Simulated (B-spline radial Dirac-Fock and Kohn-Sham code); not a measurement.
# Binding energies of Ds⁷⁵⁺ at several levels of theory

System: darmstadtium as Ds⁷⁵⁺ in the configuration 1s2 2s2 2p6 3s2 3p6 3d10 4s2 4p5 (predicted ground configuration).

The density-functional columns are spherical, spin-unpolarised Dirac-Kohn-Sham results without Breit or QED terms: −ε is minus the orbital energy of the initial state and ΔSCF the difference of two total energies. The reference in the last column comes from ΔSCF Dirac-Fock with Breit, self-energy and vacuum polarisation, finite nucleus, configuration average. All numbers are from a radial B-spline solver, in eV; a selection of levels is shown. For the 1s level of heavy atoms much of the gap between ΔSCF and the reference is the Breit and QED part, -1418.3 eV here; for other levels the error of the functional can be larger.

```
level    LDA −ε  LDA ΔSCF  Dirac-Fock
    K  187268.0  188393.1    186940.7
   L1   41814.3   42075.3     42020.7
   L2   40884.7   41224.9     40962.9
   M1   14695.6   14799.4     14857.7
   M2   14258.9   14371.2     14379.2
   M4   11152.7   11261.4     11244.4
   M5   10716.9   10820.2     10815.1
   N1    7110.9    7164.1      7161.6
 N2,3    6338.8    6388.7      6371.2
```

Values without a named source are computed, but for edge energies of neutral atoms, which are taken from tables.
